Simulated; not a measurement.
Species: CH8N2Si, SMILES `NCN[SiH3]` (charge 0, multiplicity 1).

**Question.** Give a relaxed geometry from the program with B3LYP-D3(BJ)/def2-TZVP.

**Answer.** Several could match; the one computed here: the end point of this relaxation, one of several conformers (outside a Z-matrix the atoms follow the SMILES, hydrogens last).
Z-matrix (Å, degrees):
```
N
H 1 1.0096
C 1 1.4607 2 113.56
H 3 1.0926 1 107.31 2 -171.44
H 3 1.0945 4 106.89 1 -119.46
N 3 1.4497 4 107.99 5 -115.13
H 6 1.0134 3 111.12 4 172.25
H 6 1.0140 7 107.40 3 -120.59
Si 1 1.7211 2 118.39 3 -160.43
H 9 1.4815 1 107.65 2 -33.68
H 9 1.4829 10 110.84 1 118.26
H 9 1.4897 10 107.69 11 116.61
```
